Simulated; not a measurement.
Charge is removed step by step from the 6p (averaged over the sub-levels emptied) level of the nobelium ion No+, starting from [Rn] 5f14 7s1. Code: a radial shooting solver on a logarithmic mesh with Libxc functionals. Model: Dirac Kohn-Sham, PBE, spin-unpolarised, spherical densities, point nucleus. At the starting occupation the eigenvalue is -34.616 eV. Estimate the energy to remove one whole electron from this level, the eigenvalue at the end, and how far E(n) bends from a straight line.

Answer. Delta-SCF 40.583 eV; final eigenvalue -46.724 eV; the deviation from the straight line is -1.515 eV at 0.5 electron removed, the largest on the grid computed. Slater's transition state (half an electron removed) gives 40.540 eV. Integrating minus the eigenvalue over the occupation (Janak's theorem) gives 40.583 eV. The mean slope of the eigenvalue, de/dn, is 12.1 eV per electron.

Time and hardware: 5 timed runs behind this needed 0.31 to 0.35 s of wall time each (median 0.32 s), on one thread (processor not recorded).
